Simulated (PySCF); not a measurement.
**How methods differ on the excitation energy of Ra**

Ra [Rn] 7s2 (1S) → Ra [Rn] 7s1 8s1 (3S), as a difference of total energies. Calculation: PySCF 2.14, in aug-cc-pwCVTZ-X2C; the spin-free X2C one-electron Hamiltonian (Gaussian nucleus). Correlated levels: valence and next inner shell: [Xe] 4f14 5d10 frozen. The calculations carry no spin-orbit coupling.

```json
{"method": "UHF", "excitation energy (eV)": "2.524"}
{"method": "MP2 (valence and next inner shell)", "excitation energy (eV)": "3.226"}
{"method": "SCS-MP2 (valence and next inner shell)", "excitation energy (eV)": "3.278"}
{"method": "CCSD (valence and next inner shell)", "excitation energy (eV)": "3.181"}
{"method": "CCSD(T) (valence and next inner shell)", "excitation energy (eV)": "3.248"}
```

Question: How much does correlation contribute at CCSD(T) (valence and next inner shell)?

Answer: 3.248 − (2.524) = 0.724 eV, measured against UHF.

Errors of the correlated levels include the incompleteness of this basis and the frozen core.

For comparison: 3.317 eV (measured; NIST levels).
